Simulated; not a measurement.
CH7SSbSi can be A, `SC[SiH2][SbH2]`, or B, `[CH3][Sb]([SiH3])[SH]`.

Gas-phase electronic energies from the program, PBE0-D4/def2-TZVP geometries. CCSD(T)/CBS adds triple-zeta CCSD(T) − MP2 to the extrapolated MP2 energy (def2 sets, frozen cores). DFT in def2-TZVPP. B3LYP here is the variant with VWN-RPA as its local correlation; programs differ in this. Elements past krypton have def2 core potentials. For Sb outer-core shells are correlated without core-valence functions, which leaves a few kJ/mol of doubt a bond. Each species was taken in one conformer, which may not be the lowest.

**Question.** Which isomer does CCSD(T)/CBS put lower? Give the gap. (An estimate is asked.)

**Answer.** The calculation gave: B, by 88.0 kJ/mol.

**Question.** Give E(B) − E(A) in kJ/mol with CCSD/def2-TZVPP, B3LYP-D4, CCSD(T)/def2-TZVPP, ωB97M-V, PBE0-D4, B3LYP, r2SCAN-D4. (Best estimate.)

**Answer.** Computed: CCSD/def2-TZVPP -77.3, B3LYP-D4 -86.2, CCSD(T)/def2-TZVPP -78.8, ωB97M-V -78.5, PBE0-D4 -80.0, B3LYP -82.8, r2SCAN-D4 -81.9. None reverses the order clearly.

Largest T1 diagnostic: 0.013.

The D4 term adds −3.3 kJ/mol with B3LYP and −1.8 kJ/mol with PBE0; it sums over pairs of atoms, weighted by their polarisabilities, and B3LYP, whose exchange is more repulsive, gets the larger term.

Wall-clock times of runs on species here (11 atoms): PBE0-D4/def2-TZVPP single point (2 runs), 3.8 to 4.1 s each; CCSD(T)/def2-TZVPP single point (2 runs), 3.8 to 4.2 min each. They ran on 4 threads of Arm Neoverse V1 or Arm Neoverse V2. The hosts were shared, so the times are rough. The program was a development build.
